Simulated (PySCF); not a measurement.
## Property card for `C[CH2][Zr]([CH2]C)([O]C)[O]C` (ZrEt2(OMe)2)

Species: ZrEt2(OMe)2, C6H16O2Zr (singlet state).
Structure used (PBE0-D3(BJ)/def2-SVP), in Å, numbered top down from 1:
```
atom  x, y, z in Å
Zr1   -0.146   -0.194    0.175
C2     0.038    0.402    2.324
C3     0.388    1.878    2.508
H4     0.833   -0.245    2.749
H5    -0.882    0.142    2.883
H6     0.590    2.149    3.560
H7     1.289    2.166    1.938
H8    -0.427    2.534    2.162
C9     1.886    0.053   -0.724
C10    2.037   -0.348   -2.190
H11    2.584   -0.532   -0.089
H12    2.174    1.114   -0.580
H13    3.059   -0.193   -2.580
H14    1.797   -1.413   -2.347
H15    1.361    0.231   -2.842
O16   -1.329    1.055   -0.688
C17   -2.310    1.776   -1.344
H18   -2.558    1.323   -2.320
H19   -1.977    2.813   -1.529
H20   -3.239    1.823   -0.747
O21   -0.587   -2.065    0.103
C22   -1.070   -3.349   -0.075
H23   -0.258   -4.091    0.019
H24   -1.525   -3.473   -1.074
H25   -1.839   -3.595    0.680
```

From PBE0-D3(BJ)/def2-SVP geometry optimisation, gas phase, def2 core potentials past Kr (PySCF):

```
Point group                  : C1
Rotational constants A, B, C : 0.936, 0.765, 0.739 GHz
```

**PBE0/def2-SVPD ground state and vertical TDDFT (core frozen in the response) (PySCF)**

```
Dipole moment                                          : 1.73 D
HOMO energy                                            : -6.50 eV
LUMO energy                                            : -0.38 eV
HOMO–LUMO gap                                          : 6.12 eV
Lowest singlet excitation                              : 4.36 eV (284 nm, f = 0.002)
Strongest line among the 10 lowest singlet transitions : S10 at 6.07 eV (204 nm, f = 0.016)
Lowest triplet excitation (Tamm–Dancoff)               : 4.03 eV
Static isotropic polarisability                        : 133.2 au
```

KT2/pcSseg-1 (def2-TZVP on Zr) ground state and GIAO shieldings (PySCF):

```
13C chemical shifts (computed TMS as zero) by class : 64.2 (C17/C22), 48.1 (C2/C9), 14.5 (C3/C10) ppm
1H chemical shifts (computed TMS as zero) by class  : 4.43 (H18/H19/H20/H23/H24/H25), 1.26 (H6/H7/H8/H13/H14/H15), 0.92 (H4/H5/H11/H12) ppm
```

Monoisotopic mass from the formula: 210.0197 u.

With B = h/(8π²I), that is 505.379 GHz u Å² over I, the principal moments of inertia are 540.0, 660.3 and 683.7 u Å² (most abundant isotopes); the inertial defect Ic − Ia − Ib is -516.6 u Å² (zero for a rigid planar frame, negative otherwise). The polarisability is 19.74 Å³ as a volume (1 au = 0.148185 Å³). S1 lies 1.76 eV below the HOMO–LUMO gap; its leading configuration is HOMO→LUMO, weight 0.97. The largest Löwdin shares of the HOMO are 0.24 on Zr1, 0.23 on C2, 0.20 on C9 and 0.06 on C3. No computed singlet falls in the visible range (750 to 380 nm, 1.65 to 3.26 eV); S1 lies 1.10 eV above its blue end. In atomic units the dipole is 0.68 e·bohr (1 au = 2.5417 D).

Geometry: PBE0-D3(BJ)/def2-SVP; no solvent or vibrations. Atoms past krypton carry effective core potentials; spin–orbit coupling is left out. Atoms bound to Zr lack the heavy atom's spin–orbit term in their shielding, so their NMR values are less reliable. NMR classes are plain means over equivalent atoms (diastereotopic ones count apart unless rotation or inversion swaps them), as if these changed places fast; in this geometry the members of some classes differ.

For the geometry optimisation (PBE0-D3(BJ)/def2-SVP), the run took 55 min on one thread, AMD EPYC (x86_64) (shared host), and the process peaked at 1.4 GiB of memory.
